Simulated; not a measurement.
Reaction (ligand exchange at a B–O bond): `COB(OC)OC` + NH₃ → `COB(N)OC` + CH₃OH

Computed with an electronic-structure code on PBE0-D4/def2-TZVP structures; ΔE is electronic, products minus reactants. CBS: MP2 limit from def2 TZ/QZ plus the TZ coupled-cluster correction, frozen cores. This one scheme is used for every species. DFT in def2-TZVPP. B3LYP here is the variant with VWN-RPA as its local correlation; programs differ in this. HSE06 is defined as in plane-wave codes. Each species was taken in one conformer, which may not be the lowest.

Task: Is it downhill or uphill in electronic energy at CCSD(T)/CBS, and by how much? (An estimate is asked.)

Result: the program gave: Uphill: ΔE = +38.4 kJ/mol.

Task: What do these levels give: revPBE-D4, BLYP-D4, B97M-V, B3LYP-D4, HSE06-D4, r2SCANh, r2SCAN0, CAM-B3LYP, MP2/def2-TZVPP, CCSD(T)/def2-TZVPP, MP2/def2-QZVPP, HF/CBS(def2)? (An estimate is asked.)

Result: the program gave: revPBE-D4 33.5, BLYP-D4 38.1, B97M-V 41.3, B3LYP-D4 37.9, HSE06-D4 33.5, r2SCANh 36.5, r2SCAN0 36.0, CAM-B3LYP 36.4, MP2/def2-TZVPP 38.8, CCSD(T)/def2-TZVPP 40.2, MP2/def2-QZVPP 37.8, HF/CBS(def2) 40.3 kJ/mol.

Largest T1 diagnostic among the species: 0.012.

Leaving LDA and LC-ωPBE aside and taking each functional with its dispersion term where it has one, the values, not all of them listed here, spread over 8.0 kJ/mol, from PBE-D4 to B97M-V. At CCSD(T), def2-SVP lies +8.7 kJ/mol from the extrapolated value and def2-TZVPP +1.8 kJ/mol.

Wall times of runs on species here (4 to 16 atoms): revPBE-D4/def2-TZVPP single point (4 runs), 0.56 to 3.3 s each on 2 to 8 threads, plus one NVIDIA H100 GPU for one of the runs; PBE0-D4/def2-TZVP vibrational analysis (4 runs), 7.5 s to 3.2 min each on 2 to 8 threads, plus one NVIDIA H100 GPU for one of the runs. They ran on AMD EPYC 7R13 or Arm Neoverse V1 (where recorded). Some hosts and some GPUs were shared, so the times are rough. The program was a development build.
